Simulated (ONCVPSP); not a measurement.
Plane-wave convergence, ONCV potential for Co (Z = 27)

- Element: cobalt
- Generator: ONCVPSP 4.0.1
- Type: optimised norm-conserving Vanderbilt (ONCV)
- Functional: Wu-Cohen
- Relativity: scalar-relativistic
- Frozen core: [Ne] 3s2
- Valence charge: 15
- Reference configuration: 3p6 3d7 4s2
- Partial waves: 4s: rc 1.85 bohr, ncon 3, nbas 6, qcut 4.6 1/bohr, 2 projectors, debl 3.9 Ha; 3p: rc 0.95 bohr, ncon 5, nbas 9, qcut 12.9 1/bohr, 2 projectors, debl 1.7 Ha; 3d: rc 1.70 bohr, ncon 4, nbas 8, qcut 10.2 1/bohr, 2 projectors, debl 2.6 Ha
- Local potential: polynomial inside 0.60 bohr (lpopt 5, dvloc0 4 Ha)
- Core correction: Teter function, fcfact 5, rcfact 1.05

In the p channel the program set the typed energies aside and used -2.409, 0.250 Ha.

Task: For each optimised wave give the share of its norm inside rc, the residual kinetic energy above qcut (Ha) and the cutoffs (Ha) for errors of 10, 1, 0.1 and 0.01 mHa per electron.

Result:

| wave | norm inside rc | residual KE | 10 mHa | 1 mHa | 0.1 mHa | 0.01 mHa |
| --- | --- | --- | --- | --- | --- | --- |
| 4s | 0.171 | 1.7e-05 | 3.2 | 5.0 | 6.7 | 24.4 |
| s projector 2 | 0.123 | 1.4e-03 | 9.1 | 11.3 | 33.6 | 53.4 |
| 3p | 0.704 | 4.6e-05 | 27.6 | 60.1 | 77.2 | 242.7 |
| p projector 2 | 0.045 | 6.2e-06 | 21.5 | 30.0 | 64.3 | 80.3 |
| 3d | 0.863 | 3.4e-07 | 32.1 | 38.2 | 42.9 | 46.8 |
| d projector 2 | 0.177 | 4.1e-06 | 33.9 | 40.9 | 46.2 | 50.3 |

The occupied waves need 60 Ha and 77 Ha for 1 and 0.1 mHa. Note: ghosts flagged at negative energy: s at -65.2 eV; GHOST(+) flagged for s at 246.3 eV. A true bound ghost makes a file unfit for plane-wave use. 2 of 4 tests not solved or not reliable.

Time and hardware: the ONCVPSP run behind this took 3.5 s (wall time) on one thread (processor not recorded).
